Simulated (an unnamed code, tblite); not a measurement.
Cost and result up the ladder for Al(PMe2H)H3 (C2H10AlP) (14 atoms). Charge 0, multiplicity 1. Geometry: PBE-D4/def2-SVP.

Cartesian coordinates in Å:
```
Al -0.862 -1.650 -1.328
P 0.507 -0.148 0.076
C 0.649 1.559 -0.598
C -0.161 0.061 1.779
H 1.876 -0.479 0.334
H 1.168 1.517 -1.575
H 1.196 2.237 0.086
H -0.374 1.949 -0.770
H -1.215 0.394 1.699
H -0.150 -0.922 2.290
H 0.419 0.796 2.371
H -2.177 -0.705 -1.219
H -0.840 -2.993 -0.432
H -0.036 -1.615 -2.715
```

The unnamed code on 4 threads of Arm Neoverse V1 on a shared host; xTB runs through tblite on one thread. Times are rough, summed over both states, and most runs start from the orbitals of an earlier one. PBE0-D4/def2-TZVP serves as the yardstick here, not as an exact answer. The other state is a triplet.

The xTB rows come from tblite. HOMO above LUMO, or a gap near zero within one spin, warns that the state may not be the lowest or that an electron is smeared out.

xTB has no spin-polarisation term.

```csv
level,functions,vertical triplet (eV),difference from PBE0-D4/def2-TZVP (eV),remarks
r2SCAN-D4/def2-TZVP,196,5.74,-0.14,–
GFN1-xTB,46,5.81,-0.08,–
PBE0-D4/def2-TZVP,196,5.88,0.00,–
PBE-D4/def2-TZVP (with forces),196,5.60,-0.28,gap within one spin near zero (triplet)
GFN2-xTB,36,5.10,-0.78,–
```

**Question.** Estimate how long each takes.

**Answer.** PBE-D4/def2-TZVP (with forces) 13 s; PBE0-D4/def2-TZVP 19 s; r2SCAN-D4/def2-TZVP 26 s. On shared hardware such times vary by a factor of up to 3.

Wall-clock times with 14 atoms in the input: PBE-D4/def2-TZVP single point in the unnamed code (2 runs), 2.5 to 11 s each on 4 threads; PBE0-D4/def2-TZVP single point in the unnamed code (2 runs), 2.8 to 17 s each on 4 threads; r2SCAN-D4/def2-TZVP single point in the unnamed code (2 runs), 4.3 to 22 s each on 4 threads. They ran on Arm Neoverse V1. Each time covers all that its run computed. The machines were shared, so the times are rough. The unnamed code was a development build.
